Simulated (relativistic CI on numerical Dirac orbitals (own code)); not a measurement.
Method of calculation: Dirac-Coulomb-Breit CI, orbitals from a KLI potential per configuration, model QED, unscaled Slater integrals (own radial code, finite nucleus).

The strongest absorption lines from the ground level of an ion, among the configurations computed and to levels below about 790 eV (vacuum wavelength in Å, gf): 33.770 (0.11), 36.813 (1.2), 42.151 (2.2), 48.669 (11), 60.182 (0.66), 66.925 (3.6e-05).

Which ion is it?
A. Mc XXXVIII
B. Mt XXXII
C. Mt XXX
D. Mt XXXIV

B. Mt XXXII has 78 electrons and the ground level 5s2 5p6 5d10 1S_0; the strongest line goes to 5s2 5p6 5d9 5f 1P°_1. The pattern of lines fixes the number of electrons, and along that sequence the line energies rise steadily with the charge (about as its square where n changes within one kind of shell, about linearly where n is kept but much faster in heavy ions where fine structure, which grows about as Z⁴, sets the gap, and irregularly where shells cross), which fixes Z. Configurations outside the model, such as inner-shell arrays, can give stronger lines. At this charge energies of transitions that change n are usually good to better than 1 %, and those within a shell (Δn = 0) to a few per cent.

LS names give the leading component of a level, which can be under half, so a name can repeat, a term be missing and a line seem to break the LS rules.

The calculation behind this took 0.82 s (wall time) on one thread of Intel Xeon Platinum 8488C (Sapphire Rapids). The host was shared, so the time is rough.
